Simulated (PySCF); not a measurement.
An unknown shows these calculated signals:

1H NMR (400 MHz, computed): δ 7.62 (m, 1H), 7.13 (m, 2H), 7.09 (m, 1H).

13C{1H} NMR (computed): δ 173.6 (C), 136.4 (CH), 116.7 (CH), 109.9 (CH).

PySCF 2.14.0 with density-fitted response routines calculation with NMR shieldings at PBE0/pcSseg-1/GIAO and coordinates at the GFN2-xTB level; non-relativistic, rapidly exchanging positions averaged, single conformer, isolated molecule.

Scale: TMS for 1H (σ = 31.72 ppm) and 13C (σ = 186.93 ppm) (reference shieldings calculated alike).

Which of these does the molecule contain: an N-methyl group, a Si–CH3 group, a benzene ring, a vinyl group CH=CH2?

Answers


- An N-methyl group: no.
- A Si–CH3 group: no.
- A benzene ring: yes.
- A vinyl group CH=CH2: no.

The data belong to 1,3-difluorobenzene (Fc1cccc(F)c1, C₆H₄F₂); they needn't prove each group on their own.

Carbon signals by region: 1 in the far downfield region (above 160 ppm), 3 in the sp2 and nitrile region (100–160 ppm). Above 160 ppm: 173.6, aromatic carbon bearing fluorine.

Splittings by 19F in the carbon and heteronuclear signals aren't shown, as no couplings were computed. Shifts are as computed. Against solution values, carbons near 30 ppm lie about +3 ppm off and those near 130 ppm about +5 ppm. Of 1211 compounds with measured shifts, 218 miss one by over three times the rms of a fit or turn the order of signals round; such compounds aren't used in these exercises. Multiplicities follow the n + 1 count of equivalent neighbours, as no J values were calculated; m marks all less simple cases, F and P coupling included.

Run time: the PBE0/pcSseg-1 NMR shielding run behind this (12 atoms in its input) took 21 s (wall time) on one thread (processor not recorded).
